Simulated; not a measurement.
`[SiH3]O[CH2][SnH3]` + `O[SiH3]` → `[SiH3][O][SnH3]` + `CO[SiH3]` at 298.15 K and 1 bar (ligand exchange at the Sn–C bond).

Isolated molecules relaxed with PBE0-D4/def2-TZVP; ΔE leaves out vibrations. CCSD(T)/CBS is the MP2 limit (def2-TZVPP, def2-QZVPP) plus CCSD(T) − MP2 in def2-TZVPP, frozen cores. def2 core potentials past Kr. For Sn outer-core shells are correlated without core-valence functions, which leaves a few kJ/mol of doubt a bond. One conformer a species, not always the lowest.

```csv
species,CCSD(T)/CBS energy (Eh),H − E (kJ/mol),S (J/(mol·K))
`[SiH3]O[CH2][SnH3]`,-621.12734,225.2,386.5
`O[SiH3]`,-366.69042,113.5,257.8
`[SiH3][O][SnH3]`,-581.91447,149.5,366.8
`CO[SiH3]`,-405.93001,192.4,298.5
```

H − E and S are ideal-gas, rigid-rotor, harmonic terms from PBE0-D4/def2-TZVP, for one conformer and one mirror image of each species. 1 Eh = 2625.50 kJ/mol, R = 8.31446 J/(mol·K).

Task: By hand: ΔE, ΔH, ΔS and ΔG.

Result: ΔE = (-581.91447) + (-405.93001) − (-621.12734) − (-366.69042) = -0.02672 Eh = -70.2 kJ/mol. Δ(H − E) = 149.5 + 192.4 − 225.2 − 113.5 = 3.2, so ΔH = -67.0 kJ/mol. ΔS = 366.8 + 298.5 − 386.5 − 257.8 = 21.0 J/(mol·K). ΔG = -67.0 − 298.15 × (21.0)/1000 = -73.3 kJ/mol.

Task: By hand: the equilibrium constant, and the temperature at which ΔG would vanish if ΔH and ΔS stayed fixed.

Result: log₁₀ K = −ΔG/(RT ln 10) = 12.8. ΔH and −TΔS have one sign here, so there is no such temperature.

ΔH outweighs TΔS. A doubt of 5 kJ/mol in ΔE shifts log₁₀ K by 0.9 here. Other conformers and mirror images would add mixing entropy, several J/(mol·K) or more a flexible species. Modes under 60 cm⁻¹, often nearly free rotors, make the harmonic entropy too high. These are equilibria of isolated gas molecules and say nothing of rates. Largest T1 diagnostic: 0.013 (customary marks: 0.02 for closed shells, 0.045 for open ones).

Wall-clock times of runs on species here (6 to 12 atoms): PBE0-D4/def2-TZVPP single point (4 runs), 1 to 2.7 s each; MP2/def2-QZVPP single point (4 runs), 4.3 to 18 s each; PBE0-D4/def2-TZVP relaxation (4 runs), 6 to 53 s each; CCSD(T)/def2-TZVPP single point (4 runs), 5.5 s to 2.3 min each; PBE0-D4/def2-TZVP vibrational analysis (4 runs), 22 s to 2.1 min each. They ran on 2 to 4 threads of Intel Xeon Platinum 8488C (where recorded). Some hosts were shared, so the times are rough. The program was a development build.
